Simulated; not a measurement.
Species: Mt. Configuration: [Rn] 5f14 6d6.5 7s2 7p0.5 (fractional occupations, a model configuration). Calculated with a radial shooting solver on a logarithmic mesh with Libxc functionals: scalar-relativistic Kohn-Sham, r2SCAN, spin-unpolarised, spherical densities, finite nucleus; meta-GGA in the generalised Kohn-Sham scheme; Fermi nuclear charge, rms radius 6.02 fm (estimated from 0.836 A^(1/3) + 0.57 fm).

Radial electron density D(r) = 4 pi r^2 rho(r):

```
   r/bohr * D(r) (the largest magnitude, 225, reaches the edge; | marks zero)
 0.002419 |                             *
 0.002862 |                                 *
 0.003386 |                                    *
 0.004005 |                                      *
   0.0047 |                                        *
  0.00556 |                                        *
 0.006577 |                                        *
  0.00778 |                                       *
  0.00913 |                                     *
   0.0108 |                                   *
  0.01278 |                                  *
  0.01511 |                                   *
  0.01774 |                                      *
  0.02098 |                                           *
  0.02482 |                                                 *
  0.02936 |                                                     *
  0.03445 |                                                      *
  0.04075 |                                                   *
  0.04821 |                                             *
  0.05703 |                                           *
  0.06692 |                                             *
  0.07917 |                                                  *
  0.09365 |                                                      *
   0.1108 |                                                  *
     0.13 |                                          *
   0.1538 |                                    *
   0.1819 |                                     *
   0.2152 |                                         *
   0.2525 |                                       *
   0.2987 |                             *
   0.3534 |                   *
    0.418 |                *
   0.4906 |                *
   0.5803 |               *
   0.6865 |            *
    0.812 |         *
   0.9529 |      *
    1.127 |    *
    1.333 |   *
    1.577 | *
    1.851 | *
     2.19 |*
     2.59 |*
    3.064 *
    3.596 *
    4.254 *
    5.032 *
    5.952 *
    6.985 *
    8.263 *
    9.775 *
    11.56 *
    13.57 *
    16.05 *
```

D(r) has 5 maxima, at r = 0.00569, 0.0326, 0.0944, 0.222, 0.515 bohr, and minima at 0.0129, 0.0579, 0.161, 0.428 bohr, inside which lie 1.78, 10.60, 30.31, 62.84 electrons.

Time and hardware: the calculation behind this needed 0.17 s on one thread of Arm Neoverse V2. The host was shared, so the time is rough.
